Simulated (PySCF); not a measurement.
Values are calculated unless marked as measured or tabulated.
# CH4ClGeO2

CH4ClGeO2 is a small molecule (built as: Ge site whose three back bonds go to CH3, OH, Cl; end group O), neutral, doublet. The structure, one conformer, was relaxed in the gas phase by PBE0-D3(BJ)/def2-SVP. No frequency run checks that it is a minimum.

SMILES: [CH3][Ge]([O])([OH])[Cl]

```xyz
9

Ge    0.025   -0.577    0.121
C     0.252    1.142   -0.697
O    -1.185   -0.430    1.388
Cl    1.862   -1.382    0.912
O    -0.399   -1.919   -0.994
H     0.441    1.888    0.088
H    -0.661    1.416   -1.244
H     1.102    1.112   -1.392
H    -1.393   -1.273    1.809
```
(Å; atoms numbered from 1)

EPR values by unrestricted B3LYP, IGLO-III on C Cl O, def2-TZVP-core on Ge, pcH-1 on H (-core: s and p functions uncontracted, three tight s functions added).

(1) Predict g and the largest hyperfine couplings. Where does the spin sit?

(2) How do the isotropic couplings move with BHandHLYP?

Answers

(1) g = 2.0036, 2.0083, 2.0480. The spin sits on O5 (97 %, bonded to 1 Ge) by Mulliken populations.
```csv
atom,isotope,isotropic (MHz),"dipolar, principal values (MHz)"
O5,17O,-42.6,"-265.6, 131.8, 133.8"
Cl4,35Cl,3.8,"-12.9, -12.2, 25.1"
Ge1,73Ge,15.7,"-0.9, -0.2, 1.0"
H9,1H,-0.4,"-2.4, -2.3, 4.7"
H8,1H,0.4,"-1.9, -1.6, 3.5"
H7,1H,-0.7,"-2.2, -1.8, 4.0"
```

(2) O5 -42.6 to -64.8 MHz, Cl4 3.8 to 5.1 MHz, Ge1 15.7 to 17.1 MHz, H9 -0.4 to -0.1 MHz.

Hyperfine couplings lack scalar relativity, which matters from Cu on.

The 2 runs behind this took 5.6 min in all, one thread each of Arm Neoverse V2 on a shared host, launched as `OMP_NUM_THREADS=1 python cluster_run.py task.json out`.
